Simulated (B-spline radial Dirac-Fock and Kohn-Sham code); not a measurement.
Calculated with a B-spline atomic structure program, using relativistic Hartree-Fock (Dirac-Fock) wave functions, averaged over the configuration.

Question: This computed X-ray form factor belongs to an atom or ion in its tabulated ground configuration. Which?

| sin θ/λ (Å⁻¹) | f₀ |
| --- | --- |
| 0.1 | 62.695 |
| 0.15 | 62.317 |
| 0.25 | 61.132 |
| 0.35 | 59.427 |
| 0.4 | 58.402 |
| 0.6 | 53.418 |
| 1.6 | 27.000 |
| 4 | 10.645 |
| 5 | 7.961 |

Answer: Lr⁴⁰⁺, with 63 electrons in [Kr] 4d10 4f14 5s2 5p1. f₀ tends to the number of electrons as s goes to zero, which the first rows give only roughly, and the rate of fall reflects the nuclear charge, 103.

Question: This computed X-ray form factor belongs to an atom or ion in its tabulated ground configuration. Which?

```tsv
sin θ/λ (Å⁻¹)	f₀
0.1	73.125
0.12	72.747
0.18	71.241
0.22	69.956
0.39	62.709
1	36.968
1.78	21.208
2.16	17.123
2.62	14.278
```

Answer: Am²¹⁺, with 74 electrons in [Xe] 4f14 5d6. f₀ tends to the number of electrons as s goes to zero, which the first rows give only roughly, and the rate of fall reflects the nuclear charge, 95.

Question: This computed X-ray form factor belongs to an atom or ion in its tabulated ground configuration. Which?

| sin θ/λ (Å⁻¹) | f₀ |
| --- | --- |
| 0.4 | 11.312 |
| 0.9 | 9.287 |
| 1 | 8.859 |
| 1.1 | 8.444 |
| 1.4 | 7.314 |
| 1.6 | 6.657 |
| 1.8 | 6.061 |
| 2.5 | 4.293 |
| 4 | 2.023 |

Answer: Sr²⁶⁺, with 12 electrons in [Ne] 3s2. f₀ tends to the number of electrons as s goes to zero, which the first rows give only roughly, and the rate of fall reflects the nuclear charge, 38.

Question: This computed X-ray form factor belongs to an atom or ion in its tabulated ground configuration. Which?

```
sin θ/λ (Å⁻¹)      f₀
         0.04  12.999
         0.05  12.999
         0.06  12.998
         0.16  12.989
         0.19  12.984
         0.52  12.884
         1.39  12.214
         2.07  11.387
         2.53  10.746
```

Answer: Hs⁹⁵⁺, with 13 electrons in [Ne] 3s2 3p1. f₀ tends to the number of electrons as s goes to zero, which the first rows give only roughly, and the rate of fall reflects the nuclear charge, 108.

Question: This computed X-ray form factor belongs to an atom or ion in its tabulated ground configuration. Which?

```
sin θ/λ (Å⁻¹)      f₀
         0.05  17.997
         0.15  17.977
         0.25  17.936
          0.4  17.837
          0.6  17.637
          1.4  16.163
          1.8  15.130
            3  11.697
            6   6.513
```

Answer: Bh⁸⁹⁺, with 18 electrons in [Ne] 3s2 3p6. f₀ tends to the number of electrons as s goes to zero, which the first rows give only roughly, and the rate of fall reflects the nuclear charge, 107.
